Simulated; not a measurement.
All-electron atom: Bh in [Rn] 5f14 6d5 7s2. Method: scalar-relativistic Kohn-Sham, r2SCAN, spin-unpolarised, spherical densities, finite nucleus; meta-GGA in the generalised Kohn-Sham scheme; Fermi nuclear charge, rms radius 5.97 fm (estimated from 0.836 A^(1/3) + 0.57 fm); computed with a radial shooting solver on a logarithmic mesh with Libxc functionals.

Local quantities along the radius. ELF = 1/(1 + alpha^2) is the electron localisation function; alpha = (tau - tau_W)/tau_unif compares the Pauli kinetic energy density with that of the uniform gas. tau is taken from the large components.

r (bohr),ELF,alpha
0.0004693,1.000,0.01173
0.0005508,1.000,0.01274
0.0006412,1.000,0.01388
0.0007524,1.000,0.01530
0.000883,1.000,0.01702
0.001028,1.000,0.01900
0.001206,1.000,0.02158
0.001404,0.999,0.02464
0.001648,0.999,0.02874
0.001934,0.999,0.03407
0.002251,0.998,0.04075
0.002642,0.997,0.05025
0.0031,0.996,0.06347
0.003609,0.993,0.08127
0.004236,0.988,0.1086
0.004971,0.978,0.1498
0.005787,0.958,0.2098
0.006791,0.913,0.3082
0.007905,0.830,0.4532
0.009277,0.684,0.6802
0.01089,0.509,0.9815
0.01267,0.384,1.267
0.01487,0.334,1.411
0.01745,0.375,1.292
0.02032,0.485,1.030
0.02384,0.626,0.7731
0.02798,0.724,0.6172
0.03257,0.753,0.5733
0.03823,0.705,0.6462
0.0445,0.576,0.8582
0.05222,0.409,1.202
0.06129,0.348,1.368
0.07135,0.436,1.137
0.08372,0.604,0.8101
0.09825,0.695,0.6617
0.1144,0.655,0.7259
0.1342,0.472,1.058
0.1563,0.333,1.415
0.1834,0.416,1.186
0.2152,0.622,0.7800
0.2505,0.708,0.6423
0.294,0.637,0.7557
0.345,0.404,1.214
0.4016,0.287,1.577
0.4713,0.453,1.098
0.5531,0.632,0.7635
0.6439,0.631,0.7647
0.7556,0.541,0.9218
0.8797,0.468,1.067
1.032,0.464,1.075
1.211,0.496,1.008
1.41,0.490,1.020
1.655,0.426,1.161
1.942,0.361,1.330
2.261,0.352,1.358
2.653,0.385,1.264
3.114,0.403,1.218
3.625,0.358,1.339
4.254,0.242,1.768
4.952,0.116,2.756
5.811,0.034,5.331
6.819,0.006,12.57
7.939,0.001,34.07
9.316,0.000,117.5

On this mesh the ELF has minima near r = 0.015, 0.061, 0.16, 0.40, 2.3 bohr, which separate the shells, and maxima near 0.033 (0.75), 0.098 (0.70), 0.25 (0.71), 0.55 (0.63), 1.2 (0.50), 3.1 (0.40).

Self-consistent cycle (total energy in hartree, residual of the potential): 1: -41477.43687, 2e+01; 2: -41484.00934, 9e+00; 3: -41484.94084, 2e+00; 4: -41484.88155, 2e-01; 5: -41485.00162, 1e-02; 6: -41485.00233, 9e-03; 7: -41485.00526, 3e-03; 8: -41485.00523, 6e-04; 9: -41485.00526, 2e-04; 10: -41485.00526, 5e-06.

Timing: the calculation behind this needed 0.22 s of wall time on one thread of Arm Neoverse N1. The host was shared, so the time is rough.
